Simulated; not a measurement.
Bond length: PBE against PBE0 for 13 species with F–Si bonds (Å; each level at its own relaxed geometries; where no basis is named, def2-TZVP; DFT functionals carry a dispersion term only where D3 is named).

```csv
species,quantity,PBE
"C2H2F2Si (SMILES FC1=C[Si@@H]1F), singlet",mean F–Si bond,1.612
"CH6F2Si2 (SMILES FC[Si@H](F)[SiH3]), singlet",mean F–Si bond,1.627
"F3HSi3, F[Si]1=[SiH][Si]1(F)F (Cs), singlet",mean F–Si bond,1.613
"CH2F2Si, C=[Si](F)F (C2v), singlet",mean F–Si bond,1.595
"F2H4OSi2 (SMILES O[Si@@H](F)[SiH2]F), singlet",mean F–Si bond,1.627
"C2H8F2Si2 (SMILES C[Si@@H](F)[Si@@H](C)F), singlet",mean F–Si bond,1.633
"F3H5Si3 (SMILES F[SiH](F)[Si@H](F)[SiH3]), singlet",mean F–Si bond,1.620
"FH5OSi2 (SMILES O[SiH2][SiH2]F), singlet",mean F–Si bond,1.632
"CH7FSi2, F[SiH2]C[SiH3] (Cs), singlet",mean F–Si bond,1.623
"F2H2O2Si2, O[Si@@]1(F)O[Si@@H]1F (C1), singlet",mean F–Si bond,1.603
"F2H2Si2, F[Si](F)=[SiH2] (Cs), singlet",mean F–Si bond,1.605
"F2H4Si3, F[Si]1(F)[SiH2][SiH2]1 (C2v), singlet",mean F–Si bond,1.611
"FH5O2Si2 (SMILES O[Si](O)(F)[SiH3]), singlet",mean F–Si bond,1.623
```

**Question.** Predict the sign and size of the difference between PBE and PBE0 for these rows.

**Answer.** Over these rows PBE lies above PBE0 in 13 and below it in 0. Mean signed difference +0.020 Å (median +0.020), mean absolute 0.020 Å. Range: +0.019 (CH7FSi2, F[SiH2]C[SiH3] (Cs), singlet) to +0.022 (F3HSi3, F[Si]1=[SiH][Si]1(F)F (Cs), singlet); nearest: CH7FSi2, F[SiH2]C[SiH3] (Cs), singlet.

```json
[
 {"species": "C2H2F2Si (SMILES FC1=C[Si@@H]1F), singlet", "quantity": "mean F–Si bond", "PBE": "1.612", "PBE0": "1.592", "PBE − PBE0": "+0.020"},
 {"species": "CH6F2Si2 (SMILES FC[Si@H](F)[SiH3]), singlet", "quantity": "mean F–Si bond", "PBE": "1.627", "PBE0": "1.607", "PBE − PBE0": "+0.020"},
 {"species": "F3HSi3, F[Si]1=[SiH][Si]1(F)F (Cs), singlet", "quantity": "mean F–Si bond", "PBE": "1.613", "PBE0": "1.591", "PBE − PBE0": "+0.022"},
 {"species": "CH2F2Si, C=[Si](F)F (C2v), singlet", "quantity": "mean F–Si bond", "PBE": "1.595", "PBE0": "1.574", "PBE − PBE0": "+0.020"},
 {"species": "F2H4OSi2 (SMILES O[Si@@H](F)[SiH2]F), singlet", "quantity": "mean F–Si bond", "PBE": "1.627", "PBE0": "1.607", "PBE − PBE0": "+0.020"},
 {"species": "C2H8F2Si2 (SMILES C[Si@@H](F)[Si@@H](C)F), singlet", "quantity": "mean F–Si bond", "PBE": "1.633", "PBE0": "1.613", "PBE − PBE0": "+0.020"},
 {"species": "F3H5Si3 (SMILES F[SiH](F)[Si@H](F)[SiH3]), singlet", "quantity": "mean F–Si bond", "PBE": "1.620", "PBE0": "1.600", "PBE − PBE0": "+0.020"},
 {"species": "FH5OSi2 (SMILES O[SiH2][SiH2]F), singlet", "quantity": "mean F–Si bond", "PBE": "1.632", "PBE0": "1.612", "PBE − PBE0": "+0.020"},
 {"species": "CH7FSi2, F[SiH2]C[SiH3] (Cs), singlet", "quantity": "mean F–Si bond", "PBE": "1.623", "PBE0": "1.604", "PBE − PBE0": "+0.019"},
 {"species": "F2H2O2Si2, O[Si@@]1(F)O[Si@@H]1F (C1), singlet", "quantity": "mean F–Si bond", "PBE": "1.603", "PBE0": "1.583", "PBE − PBE0": "+0.020"},
 {"species": "F2H2Si2, F[Si](F)=[SiH2] (Cs), singlet", "quantity": "mean F–Si bond", "PBE": "1.605", "PBE0": "1.582", "PBE − PBE0": "+0.022"},
 {"species": "F2H4Si3, F[Si]1(F)[SiH2][SiH2]1 (C2v), singlet", "quantity": "mean F–Si bond", "PBE": "1.611", "PBE0": "1.591", "PBE − PBE0": "+0.021"},
 {"species": "FH5O2Si2 (SMILES O[Si](O)(F)[SiH3]), singlet", "quantity": "mean F–Si bond", "PBE": "1.623", "PBE0": "1.602", "PBE − PBE0": "+0.021"}
]
```

PBE0 is itself an approximate functional, so these are differences between two approximations. How the rows were picked: each rests on the lowest structure that PBE0 found for a species, here main-group singlets alone whose bonds of this kind lie within 0.06 Å of each other, and only if it has the bonds drawn (isomer and cluster sets apart). 38 such values of this class stand on points that pass the checks (modes over 15 cm⁻¹, clear bonding, no singlet with degenerate open orbitals and, where defined, T1 under 0.022 for singlets or 0.03 for open shells and <S²> within 0.1 of the pure value); species with a large T1 in CCSD(T) are not taken. For 37 of them PBE reaches like points (same bonds, angles within 12°, torsions within 30°, angle sums at three-coordinate atoms within 8°) that pass too; the other 1 are left out, so the spread may be understated. These 13, one a species, are a random draw from those not tabulated elsewhere. Differences are taken before rounding.
